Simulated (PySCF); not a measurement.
**The 43-electron isoelectronic series, non-relativistic**

Calculated with PySCF 2.14 from differences of total energies of unrestricted determinants, without spin-orbit coupling. Each ion has its own even-tempered basis scaled to its charge (17s12p9d4f3g for the first); frozen: [Ar] 3d10. Ionisation energies in eV, correlation energies of the ion in mhartree.

```csv
ion,configuration,UHF,LDA,PBE,PBE0,r2SCAN,MP2 (outer shells),E_corr MP2,"NIST (with spin-orbit, Breit and QED)"
Th⁴⁷⁺,[Kr] 4d7 (4F),2603.4,2605.7,2605.8,2605.8,2605.4,2603.5,-314.3,2598 ± 4 (t)
U⁴⁹⁺,[Kr] 4d7 (4F),2799.5,2801.8,2801.9,2801.9,2801.5,2799.6,-305.0,2794 ± 4 (t)
Cm⁵³⁺,[Kr] 4d7 (4F),3212.1,3214.5,3214.6,3214.6,3214.1,3212.1,-294.1,3207 ± 5 (t)
Bk⁵⁴⁺,[Kr] 4d7 (4F),3319.5,3321.9,3322.1,3322.0,3321.6,3319.6,n/a,3315 ± 5 (t)
Cf⁵⁵⁺,[Kr] 4d7 (4F),3428.6,3431.0,3431.2,3431.1,3430.7,3428.6,-290.0,3424 ± 5 (t)
Fm⁵⁷⁺,[Kr] 4d7 (4F),3652.4,3654.8,3654.9,3654.9,3654.4,3652.4,-287.6,3647 ± 6 (t)
No⁵⁹⁺,[Kr] 4d7 (4F),3882.8,3885.3,3885.5,3885.4,3884.9,3882.9,-285.6,3878 ± 7 (t)
Rf⁶¹⁺,[Kr] 4d7 (4F),4119.1,4121.6,4121.8,4121.7,4121.2,4119.1,-284.4,4116 ± 12 (t)
Sg⁶³⁺,[Kr] 4d7 (4F),4363.1,4365.6,4365.8,4365.7,4365.2,4363.0,-276.5,4360 ± 19 (t)
```

Interpolate the row of Pu⁵¹⁺.

configuration [Kr] 4d7 (4F); UHF 3002.3; LDA 3004.6; PBE 3004.8; PBE0 3004.7; r2SCAN 3004.3; MP2 (outer shells) 3002.3; E_corr MP2 -298.5; NIST (with spin-orbit, Breit and QED) 2997 ± 4 (t).

Each ion has its own basis, so a series isn't perfectly smooth.

NIST values marked (s) are semi-empirical, (t) theoretical. Open shells are high-spin determinants of the terms that Hund's rules give; for the heavier ions, far from LS coupling, these are not the ground levels.

All relativistic terms are absent from the calculated values; where these lie close to NIST, scalar and spin-orbit shifts of opposite sign can cancel.
